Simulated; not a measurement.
`N#[C][SnH]([Cl])[Cl]` + `C[SeH]` → `C[Se][SnH]([Cl])[Cl]` + `C#N` at 700 K and 1 bar (ligand exchange at the Sn–C bond).

Calculated with an electronic-structure code (gas phase, PBE0-D4/def2-TZVP geometries, no zero-point term in ΔE). CBS: MP2 limit from def2 TZ/QZ plus the TZ coupled-cluster correction, frozen cores. This one scheme is used for every species. def2 core potentials past Kr. For Se, Sn outer-core shells are correlated without core-valence functions, which leaves a few kJ/mol of doubt a bond. Scalar relativity is left out up to krypton. Each species was taken in one conformer, which may not be the lowest.

| species | CCSD(T)/CBS energy (Eh) | H − E (kJ/mol) | S (J/(mol·K)) |
| --- | --- | --- | --- |
| `N#[C][SnH]([Cl])[Cl]` | -1227.00257 | 110.8 | 463.8 |
| `C[SeH]` | -2441.15625 | 157.6 | 325.3 |
| `C[Se][SnH]([Cl])[Cl]` | -3574.86900 | 208.2 | 540.4 |
| `C#N` | -93.32098 | 68.7 | 235.2 |

H − E and S are ideal-gas, rigid-rotor, harmonic terms from PBE0-D4/def2-TZVP, for one conformer and one mirror image of each species. 1 Eh = 2625.50 kJ/mol, R = 8.31446 J/(mol·K).

By hand: ΔE, ΔH, ΔS and ΔG.

ΔE = (-3574.86900) + (-93.32098) − (-1227.00257) − (-2441.15625) = -0.03116 Eh = -81.8 kJ/mol. Δ(H − E) = 208.2 + 68.7 − 110.8 − 157.6 = 8.5, so ΔH = -73.3 kJ/mol. ΔS = 540.4 + 235.2 − 463.8 − 325.3 = -13.5 J/(mol·K). ΔG = -73.3 − 700 × (-13.5)/1000 = -63.8 kJ/mol.

By hand: the equilibrium constant, and the temperature at which ΔG would vanish if ΔH and ΔS stayed fixed.

log₁₀ K = −ΔG/(RT ln 10) = 4.8. ΔG = 0 at ΔH/ΔS = 5430 K, far beyond where these terms or the molecules hold.

The number of gas molecules stays the same, so ΔS is small and ΔH decides. A doubt of 5 kJ/mol in ΔE shifts log₁₀ K by 0.4 here. Other conformers and mirror images would add mixing entropy, several J/(mol·K) or more a flexible species. Modes under 60 cm⁻¹, often nearly free rotors, make the harmonic entropy too high. These are equilibria of isolated gas molecules and say nothing of rates. Largest T1 diagnostic: 0.014 (customary marks: 0.02 for closed shells, 0.045 for open ones).

Wall-clock times of runs on species here (3 to 9 atoms): PBE0-D4/def2-TZVP relaxation (4 runs), 1.3 to 23 s each on 2 to 4 threads, plus one NVIDIA H100 GPU for one of the runs; PBE0-D4/def2-TZVP vibrational analysis (4 runs), 3.6 s to 2.3 min each on 2 to 4 threads, plus one NVIDIA H100 GPU for one of the runs. They ran on AMD EPYC 7R13 or Arm Neoverse V1 (where recorded). Some hosts and some GPUs were shared, so the times are rough. The program was a development build.
